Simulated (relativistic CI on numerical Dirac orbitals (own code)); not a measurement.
## Np36+: what numerical and physical settings do to a radial Dirac CI calculation

Reference input:

```
atom Np  Z=93  charge=36  electrons=57
nucleus A=237  rms_radius_fm=5.7436
hamiltonian dirac-coulomb  breit=on  qed=on  c_scale=1
orbitals kli  potential=per-configuration
slater_scale 1
correlation none
mixing on
grid step=0.0125 r_max=4
scf mixing=0.4 start=green max_iterations=150 tolerance=2e-08 node_fill=0.05
configurations
  [Kr] 4d10 4f11
  [Kr] 4d9 4f12
  [Kr] 4d8 4f13
  [Ar] 3d10 4s2 4p5 4d10 4f12
  [Ar] 3d10 4s 4p6 4d10 4f12
end
```

Computed lowest total energy -28109.94794 Ha, first excitation 35845.4 cm⁻¹, 54 SCF steps. Runs with settings changed; * marks those that are bad on purpose:

```
                         Changed    Outcome            Lowest level   ΔE (Ha)  First excitation (cm⁻¹)  SCF steps                          Message
             SCF tolerance 1e-10  converged  4s²4p⁶4d¹⁰4f¹¹ ⁴I°15/2  -5.2e-09                  35845.4         60                                 
SCF mixing 0.2, Slater scale 1.2  converged  4s²4p⁶4d¹⁰4f¹¹ ⁴I°15/2   -0.0733                  43064.2         65                                 
                Slater scale 0.6  converged  4s²4p⁶4d¹⁰4f¹¹ ⁴I°15/2      0.14                  21663.4         54                                 
                   QED terms off  converged  4s²4p⁶4d¹⁰4f¹¹ ⁴I°15/2     -27.5                  35864.5         54                                 
    configuration list: repeat *    refused                                                                     0  a configuration is listed twice
```
